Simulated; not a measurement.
## Cost against result

Saddle point of CH$_{10}$FNSi, closed shell (CH₆Si ([CH3][SiH3]) + NH₃ + HF → SiH₃F ([F][SiH3]) + CH₄ + NH₃; bonds formed: Si1–F7, C2–H8, H6–N9; bonds broken: Si1–C2, H6–F7, H8–N9), PBE0-D4/def2-TZVP structure:

```
14
angstrom
Si -1.3920 -0.0367 -0.1707
C 0.0745 0.0880 1.3182
H -1.1228 -0.7611 -1.4645
H -1.7721 -1.2935 0.6099
H -2.6996 0.6634 0.0046
H 1.0925 0.6399 -1.4766
F -0.6696 1.4036 -0.7899
H 0.7396 -0.1375 0.0483
N 1.5054 -0.1427 -0.9682
H 0.8532 0.8453 1.4753
H 0.3008 -0.8342 1.8539
H -0.7908 0.5282 1.8386
H 1.3975 -0.9896 -1.5135
H 2.4833 0.0268 -0.7654
```

Barriers are electronic and count from the start structure reached by relaxing down the imaginary mode.

Computed with an electronic-structure code (basis: as named in each row); correlated methods freeze the cores. B3LYP uses VWN-RPA correlation. Extrapolation: Hartree–Fock as exp(−7.88 √X), correlation as X^−2.97.

Times are rough, for one single point on 8 threads of a shared host (Intel Xeon Platinum 8375C).

The estimate by CCSD(T) at an estimated basis limit (MP2 extrapolated from triple and quadruple zeta, plus CCSD(T) − MP2 in triple zeta) is 41.98 kcal/mol.

| method | basis | time (s) | barrier (kcal/mol) | method less estimate |
| --- | --- | --- | --- | --- |
| HF | STO-3G | under 1 | 110.51 | 68.53 |
| PBE-D4 | STO-3G | under 1 | 58.52 | 16.53 |
| SPW92 | def2-SVP | under 1 | 24.32 | -17.66 |
| B3LYP-D4 | 6-31G | under 1 | 45.83 | 3.85 |
| PBE-D4 | def2-SVP | under 1 | 34.07 | -7.92 |
| PBE0-D4 | def2-SVP | under 1 | 37.98 | -4.00 |
| SPW92 | def2-TZVPP | under 1 | 26.14 | -15.85 |
| PBE-D4 | def2-TZVPP | 1 | 35.91 | -6.07 |
| BLYP-D4 | def2-TZVPP | 1 | 40.07 | -1.92 |
| BHLYP-D4 | def2-TZVPP | 2 | 45.04 | 3.05 |
| B3LYP-D4 | def2-TZVPP | 2 | 41.94 | -0.04 |
| PBE0-D4 | def2-TZVPP | 2 | 38.70 | -3.28 |
| wB97M-V | def2-SVP | 2 | 38.29 | -3.69 |
| r2SCAN-D4 | def2-TZVPP | 2 | 35.74 | -6.24 |
| CAM-B3LYP-D4 | def2-TZVPP | 2 | 41.85 | -0.13 |
| r2SCAN0-D4 | def2-TZVPP | 2 | 38.35 | -3.64 |
| CCSD(T) | def2-SVP | 3 | 46.65 | 4.67 |
| B2PLYP | def2-TZVPP | 3 | 43.35 | 1.36 |
| RPA on PBE | def2-TZVPP | 3 | 43.26 | 1.28 |
| PBE-QIDH | def2-TZVPP | 3 | 40.74 | -1.24 |
| B97M-V | def2-TZVPP | 3 | 38.15 | -3.83 |
| wB97M-V | def2-TZVPP | 4 | 39.68 | -2.30 |
| wB97X-V | def2-TZVPP | 4 | 41.36 | -0.63 |
| MP2 | def2-QZVPP | 12 | 40.73 | -1.25 |
| CCSD(T) | def2-TZVPP | 57 | 43.09 | 1.11 |

All methods are single points on the PBE0-D4 structures.

T1 diagnostic: at most 0.011.

Labels in which every atom is bracketed show which atoms are joined, not bond orders.
